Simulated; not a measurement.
`[NH2][AlH][SiH2][SiH2]Cl` + `C[S][ZnH]` → `CS[SiH2][AlH][NH2]` + `Cl[SiH2][ZnH]`  (redistribution)

Gas-phase electronic energies from the program, PBE0-D4/def2-TZVP geometries. CCSD(T)/CBS is the MP2 limit (def2-TZVPP, def2-QZVPP) plus CCSD(T) − MP2 in def2-TZVPP, frozen cores. Scalar relativity is left out up to krypton. One conformer a species, not always the lowest.

`[NH2][AlH][SiH2][SiH2]Cl`:

Z-matrix (Å, degrees):
```
Si
Al 1 2.452
Si 1 2.335 2 109.8
H 1 1.493 2 112.4 3 118.8
H 1 1.494 2 113.4 3 -119.6
N 2 1.763 1 115.7 3 -23.4
H 2 1.584 1 125.4 3 155.6
Cl 3 2.078 1 108.3 2 52.3
H 3 1.485 1 114.8 2 171.0
H 3 1.486 1 111.7 2 -64.9
H 6 1.007 2 125.4 1 179.9
H 6 1.009 2 123.9 1 -2.0
```

`C[S][ZnH]`:

Cartesian coordinates in Å:
```
C 0.103 1.008 -0.523
S 1.251 -0.133 0.319
Zn -0.061 -1.748 0.932
H -0.654 1.395 0.158
H -0.377 0.539 -1.381
H 0.704 1.844 -0.880
H -0.967 -2.904 1.376
```

`CS[SiH2][AlH][NH2]`:

Cartesian coordinates in Å:
```
C -1.851 0.658 -0.674
S -0.619 0.932 -1.977
Si 0.833 -0.557 -1.428
Al 1.657 0.049 0.798
N 0.642 -0.387 2.183
H -2.632 1.405 -0.815
H -2.295 -0.335 -0.760
H -1.421 0.783 0.322
H 0.215 -1.915 -1.526
H 1.867 -0.455 -2.496
H 2.948 0.922 1.095
H -0.177 -0.971 2.140
H 0.833 -0.128 3.138
```

`Cl[SiH2][ZnH]`:

Cartesian coordinates in Å:
```
Cl -1.589 -0.209 -1.680
Si -0.641 0.380 0.078
Zn 1.496 -0.676 0.166
H -0.590 1.868 0.046
H -1.559 0.011 1.191
H 2.882 -1.375 0.198
```

```
             level  ΔE (eV)
SCS-MP2/def2-TZVPP     0.30
   CCSD/def2-TZVPP     0.32
```

(1) What does CCSD(T)/CBS give? (Estimate.)

Largest T1 diagnostic among the species: 0.014.

Results:

(1) Computed: +0.34 eV. The listed levels differ from it by -0.04, -0.02 eV.

Wall times of runs on species here (6 to 13 atoms): PBE0-D4/def2-TZVPP single point (4 runs), 1.5 to 6 s each on 2 to 4 threads; PBE0-D4/def2-TZVP relaxation (4 runs), 11 to 81 s each on 2 to 4 threads; PBE0-D4/def2-TZVP vibrational analysis (3 runs), 43 s to 3 min each on 2 to 4 threads; CCSD(T)/def2-TZVPP single point (2 runs), 4.3 to 5.1 min each on 4 threads. They ran on various AMD EPYC and Arm Neoverse processors (where recorded). Some hosts were shared with other jobs. The program was a development build.
